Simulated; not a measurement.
Reactions of C₄H₁₁N, SMILES `CCN(C)C`.

Calculated with an electronic-structure code (gas phase, PBE0-D4/def2-TZVP geometries, no zero-point term in ΔE). CCSD(T)/CBS is the MP2 limit (def2-TZVPP, def2-QZVPP) plus CCSD(T) − MP2 in def2-TZVPP, frozen cores. This one scheme is used for every species. Functionals use def2-TZVPP. Triplets are unrestricted, without spin–orbit coupling. For Ge outer-core shells are correlated without core-valence functions, which leaves a few kJ/mol of doubt a bond. Scalar relativity is left out up to krypton. Each species was taken in one conformer, which may not be the lowest.

```
                                               reaction  CCSD(T)/CBS(def2) (kJ/mol)
                      `CCN(C)C` + H₂O → `CN(C)CO` + CH₄                          22
`CCN(C)C` + `O[SiH2][GeH3]` → `CO[SiH2][GeH3]` + `CCNC`                          35
                                  `CCN(C)C` → `CCC(C)N`                         -58
            `CCN(C)C` + `OC(O)Cl` → `COC(O)Cl` + `CCNC`                           ?
                                  `CCN(C)C` → `CNC(C)C`                           ?
                                  `CCN(C)C` → `CC(C)CN`                         -53
                                `CCN(C)C` → `CC(C)(C)N`                         -72
               `CCN(C)C` → `CN(C)C` + `[CH2]` (triplet)                         439
```

Problem. Fill in the missing values. (Estimate.)

Solution. Computed: `CCN(C)C` + `OC(O)Cl` → `COC(O)Cl` + `CCNC`: +22.9 kJ/mol; `CCN(C)C` → `CNC(C)C`: -26.5 kJ/mol.

Largest T1 diagnostic: 0.012, for `CO[SiH2][GeH3]`.

Wall times of runs on species here (3 to 16 atoms): PBE0-D4/def2-TZVPP single point (15 runs), 0.2 to 9 s each on 2 to 4 threads; PBE0-D4/def2-TZVP vibrational analysis (15 runs), 0.8 s to 5.1 min each on 2 to 4 threads, plus one NVIDIA H100 GPU for one of the runs. They ran on various AMD EPYC, Arm Neoverse and Intel Xeon processors (where recorded). Some hosts and some GPUs were shared with other jobs. The program was a development build.
